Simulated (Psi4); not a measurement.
C$_{2}$H$_{5}$O$_{2}$, charge +1, singlet, geometry from GFN2-xTB, atoms displaced at random by about 0.1 Å a coordinate. Base run: HF/STO-3G (Psi4 1.11).

Psi4 was given this input:
```
memory 2 GB

molecule mol {
1 1
C    -0.115729   -0.183117   -0.111766
O     0.156950    1.243690   -0.100597
O    -1.062829   -0.406949   -0.002857
H    -1.887787    0.113532    0.045784
C     1.108766   -0.838755    0.139285
H     1.969762   -0.732499    0.007883
H     1.081004   -1.548686    1.010289
H     0.991409   -1.444643   -0.714597
H     1.082662    1.534922   -0.091255
}

set {
  basis sto-3g
  reference rhf
}

optimize('scf')
print_variables()
```

Variants of this job, named by their change:

```
change                       ΔE vs base (kcal/mol)  optimiser steps  core-seconds (rough)        outcome
---------------------------  ---------------------  ---------------  --------------------  -------------
base                                         0.000               11                     8      converged
hess_update = bofill                        -0.264               33                    20      converged
g_convergence = gau_loose                    0.005                9                     7      converged
intrafrag_hess = lindh                       0.000               28                    20      converged
opt_coordinates = cartesian                      -                -                     -  not converged
g_convergence = turbomole                    0.000               12                     9      converged
g_convergence = gau                          0.000               11                     8      converged
```
